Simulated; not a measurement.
Values are calculated unless marked as measured or tabulated.
Au4+, 75 electrons, occupied as [Xe] 4f14 5d7. Level of theory: scalar-relativistic Kohn-Sham, SCAN, spin-polarised, spherical densities, finite nucleus; open shells are filled with parallel spins first (spin-orbit coupling, left out, can overturn this in heavy ions); meta-GGA in the generalised Kohn-Sham scheme; Fermi nuclear charge, rms radius 5.4371 fm (a radial shooting solver on a logarithmic mesh with Libxc functionals).

Local quantities along the radius. ELF = 1/(1 + alpha^2) is the electron localisation function; alpha = (tau - tau_W)/tau_unif compares the Pauli kinetic energy density with that of the uniform gas (summed over spins); r v_xc is r times the local exchange-correlation potential of spin up (hartree bohr, multiplicative part alone). tau is taken from the large components.

r (bohr),ELF,alpha,r v_xc
0.001527,0.999,0.02605,-0.1898
0.001777,0.999,0.02784,-0.2086
0.002053,0.999,0.02999,-0.2285
0.00239,0.999,0.03286,-0.2518
0.00276,0.999,0.03635,-0.2761
0.003213,0.998,0.04113,-0.3041
0.00371,0.998,0.04707,-0.3329
0.004285,0.997,0.05494,-0.3637
0.004988,0.996,0.06626,-0.3982
0.005761,0.993,0.08116,-0.4328
0.006707,0.989,0.1036,-0.4710
0.007746,0.982,0.1346,-0.5093
0.008945,0.968,0.1806,-0.5508
0.01041,0.939,0.2548,-0.6026
0.01203,0.883,0.3633,-0.6689
0.014,0.776,0.5380,-0.7558
0.01617,0.625,0.7749,-0.2608
0.01867,0.467,1.069,-0.5595
0.02174,0.359,1.338,-0.7034
0.02511,0.334,1.413,-0.6880
0.02923,0.390,1.250,-0.5989
0.03376,0.506,0.9874,-0.6892
0.0393,0.641,0.7480,-1.050
0.04538,0.723,0.6192,-1.053
0.05241,0.741,0.5906,-1.128
0.06102,0.684,0.6804,-1.159
0.07047,0.548,0.9078,-0.5656
0.08203,0.395,1.239,-1.217
0.09474,0.348,1.369,-1.097
0.1094,0.430,1.151,-0.9023
0.1274,0.597,0.8212,-1.558
0.1471,0.704,0.6485,-1.544
0.1713,0.701,0.6530,-1.583
0.1978,0.556,0.8937,-0.6100
0.2302,0.334,1.413,-1.326
0.2659,0.288,1.573,-1.315
0.3071,0.446,1.115,-1.197
0.3575,0.653,0.7286,-1.823
0.4129,0.718,0.6261,-1.856
0.4806,0.669,0.7032,-1.760
0.5551,0.518,0.9644,-1.344
0.6411,0.362,1.328,-1.493
0.7463,0.332,1.419,-1.409
0.8619,0.450,1.105,-1.188
1.003,0.622,0.7790,-1.590
1.159,0.675,0.6933,-1.535
1.338,0.627,0.7707,-1.445
1.558,0.499,1.003,-0.8361
1.799,0.342,1.388,-1.583
2.095,0.180,2.132,-0.6466
2.419,0.076,3.489,-0.5320
2.816,0.022,6.598,-0.4138
3.252,0.005,14.00,-0.2924
3.756,0.001,35.53,-0.1800
4.373,0.000,119.3,-0.08915
5.05,0.000,481.8,-0.03655

On this mesh the ELF has minima near r = 0.025, 0.095, 0.27, 0.75 bohr, which separate the shells, and maxima near 0.052 (0.74), 0.15 (0.70), 0.41 (0.72), 1.2 (0.68).

Run time: the run behind this took 0.24 s on one thread of Arm Neoverse V2. The host was shared with other jobs.
